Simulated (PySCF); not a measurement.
Species: C₃H₄Se.
Structure used (GFN2-xTB), in Å, numbered top down from 1:
```xyz
8
C3H4Se angstrom
C      1.8746   -0.1124    0.3194
C      0.7203   -0.3240    0.0789
C     -0.6700   -0.5293   -0.2080
Se    -1.5752    1.1570   -0.7788
H      2.8897    0.0440    0.5319
H     -1.2075   -0.9040    0.6659
H     -0.8024   -1.2139   -1.0492
H     -1.2203    1.8920    0.4154
```

The closed-shell SCF was solved with PySCF and density fitting under several settings on one GFN2-xTB geometry (grid level 2 and gas phase unless stated).

```csv
settings,basis functions,SCF cycles,E (Eh),HOMO (eV),LUMO (eV),dipole (D)
PBE0/pcSseg-1,112,12,-2517.4971,-6.69,-0.44,1.00
PBE0/def2-SVPD,133,11,-2517.3953,-6.74,-0.66,0.98
BHandHLYP/STO-3G,37,12,-2490.1177,-5.46,4.69,1.17
"HSE06/pcSseg-1, start guess sap",112,16,-2517.4928,-6.28,-0.82,0.99
```

Q: Estimate the rows for these settings: (1) BLYP/pcSseg-1, IEF-PCM chloroform; (2) wB97X-D/6-31G; (3) LC-wPBE/aug-pcSseg-1, grid level 4.

A: 
| settings | basis functions | SCF cycles | E (Eh) | HOMO (eV) | LUMO (eV) | dipole (D) |
| --- | --- | --- | --- | --- | --- | --- |
| BLYP/pcSseg-1, IEF-PCM chloroform | 112 | 13 | -2517.9358 | -5.30 | -1.15 | 1.07 |
| wB97X-D/6-31G | 62 | 12 | -2517.8113 | -8.46 | 1.56 | 1.35 |
| LC-wPBE/aug-pcSseg-1, grid level 4 | 164 | 13 | -2517.5244 | -9.46 | 0.75 | 0.97 |

Q: Over all rows, what range does the HOMO–LUMO gap span?

A: From 4.15 eV (BLYP/pcSseg-1, IEF-PCM chloroform) to 10.21 eV (LC-wPBE/aug-pcSseg-1, grid level 4). The functional of the narrowest has no exact exchange, that of the widest range-separated exact exchange.

Q: And the dipole moment?

A: From 0.97 D (LC-wPBE/aug-pcSseg-1, grid level 4) to 1.35 D (wB97X-D/6-31G); the largest is 1.39 times the smallest, and the median is 1.00 D.

Q: Compare two rows with the functional PBE0: PBE0/pcSseg-1 and PBE0/def2-SVPD. Which energy is lower, and by how much?

A: PBE0/pcSseg-1 (112 functions) lies 0.1018 Eh or 64 kcal/mol below PBE0/def2-SVPD (133 functions). The smaller set gives the lower energy; the two sets aren't nested, so the variational bound doesn't order them by size.

wB97X-D ran without the empirical dispersion term, which would shift the total energy alone. Cycle counts include a coarse-grid stage where the run had one. Geometry: GFN2-xTB, one conformer.

Cost: 7 timed runs behind this (inputs of 8 atoms) needed 2.1 to 27 s of wall time each (median 10 s), on one thread of Intel Xeon 6975P-C or Intel Xeon Platinum 8488C. Among them: BLYP/pcSseg-1 NMR shielding, 4.2 s; wB97X-D/6-31G indirect spin-spin coupling, 5.4 s; PBE0/pcSseg-1 NMR shielding, 10 s; TDDFT PBE0/def2-SVPD, 10 s; HSE06/pcSseg-1 NMR shielding, 14 s; TDDFT LC-wPBE/aug-pcSseg-1, 27 s. This isn't a like-for-like benchmark. The hosts were shared, so the times are rough.
